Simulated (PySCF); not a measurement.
Computed with B3LYP-D3(BJ)/def2-TZVP // PBE0-D3(BJ)/def2-SVP (PySCF). Isolated molecules, 0 K electronic values unless said otherwise. One relaxed conformer stands for a flexible species; it need not be the lowest. B3LYP has the VWN-RPA correlation part, as in Gaussian. Delta-SCF ions had no search for a lower state. Excitations are Tamm–Dancoff values on a coarser integration grid. The basis has no diffuse functions, so Rydberg states are missing or too high.

Reference species: [Al(CH3)3(O(CH3)2)] (neutral, multiplicity 1).

```
Property                                 Result
--------------------------------------  -------
vertical ionisation energy (Delta-SCF)  8.62 eV
HOMO–LUMO gap                           6.83 eV
T1 excitation (TDA)                     5.91 eV
```

Changed species: [Al(CH3)3(H2O)] (adduct with H2O; the reference has adduct with O(CH3)2).

**Question.** What does the change do to the vertical ionisation energy (Delta-SCF), HOMO–LUMO gap and T1 excitation (TDA)?

**Answer.** the vertical ionisation energy (Delta-SCF) goes up by 0.21 eV, to 8.83 eV; the HOMO–LUMO gap decreases by 0.90 eV, to 5.93 eV; the T1 excitation (TDA) falls by 0.87 eV, to 5.04 eV.
